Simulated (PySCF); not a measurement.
Species: C5H9NOSi.
Atom-mapped SMILES: `[CH3:1][O:2][SiH2:3][n:4]1[cH:5][cH:6][cH:7][cH:8]1` (hydrogens: H9, H10, H11 on C1; H12, H13 on Si3; H14 on C5; H15 on C6; H16 on C7; H17 on C8)

Structure used (PBE0-D3(BJ)/def2-SVP), in Å, numbered top down from 1:
```xyz
17
C5H9NOSi angstrom
C     -2.466    0.344   -0.554
O     -2.244   -0.562    0.495
Si    -0.905   -1.523    0.620
N      0.581   -0.568    0.599
C      1.029    0.252    1.616
C      2.132    0.943    1.178
C      2.376    0.538   -0.167
C      1.410   -0.383   -0.492
H     -1.694    1.133   -0.582
H     -3.445    0.823   -0.403
H     -2.480   -0.160   -1.538
H     -1.024   -2.210    1.926
H     -0.774   -2.446   -0.543
H      0.521    0.275    2.578
H      2.710    1.659    1.761
H      3.178    0.880   -0.818
H      1.248   -0.937   -1.415
```

All values: wB97X-D/def2-SVPD (PySCF, non-relativistic), on one gas-phase PBE0-D3(BJ)/def2-SVP geometry that isn't relaxed in the solvent. The solvent is an IEF-PCM continuum (cavity from Bondi-type radii × 1.2), and excitations are vertical TDDFT with non-equilibrium linear response and a frozen core. Specific hydrogen bonds and non-electrostatic terms are outside this model.

```csv
run,E − E(gas) (kcal/mol),HOMO (eV),HOMO–LUMO gap (eV),dipole (D),lowest singlet (eV),static polarisability (au)
gas,0.00,-8.11,10.08,1.18,6.13,92.1
P,-3.05,-8.17,10.17,1.47,6.10,114.1
Q,-4.44,-8.22,10.21,1.63,6.14,125.9
```

Task: The runs were made in chloroform and water. Which run belongs to which solvent?

Result: P = chloroform, Q = water. The dielectric constants are 4.711 (chloroform), 78.36 (water), and the energy falls further as ε rises. The optical constants n² used for the excitations are 2.09, 1.78 in the same order. In this model the ground state sees the solvent through ε alone.

Task: How constant is the ratio of the lowering to (ε − 1)/(2ε + 1)?

Result: 
```json
{"solvent": "chloroform", "(ε − 1)/(2ε + 1)": "0.356", "E − E(gas) (kcal/mol)": "-3.05", "ratio (kcal/mol)": "-8.6", "polarisation term (kcal/mol)": "-3.32"}
{"solvent": "water", "(ε − 1)/(2ε + 1)": "0.490", "E − E(gas) (kcal/mol)": "-4.44", "ratio (kcal/mol)": "-9.1", "polarisation term (kcal/mol)": "-5.06"}
```

The ratio changes by +5.8 % in size from chloroform to water. The polarisation term is half the interaction of the solute with the induced surface charges.

Rough CPU time on one thread of a shared machine: about 1.9 min. This is the whole response run at wB97X-D/def2-SVPD in water, SCF included.

The pairwise dispersion term of wB97X-D wasn't added to the energies; at a given geometry it leaves orbitals and properties as they are.

Timing: 3 timed runs behind this (TDDFT wB97X-D/def2-SVPD; inputs of 17 atoms) needed 1.7 to 2.1 min of wall time each, on one thread (processor not recorded).
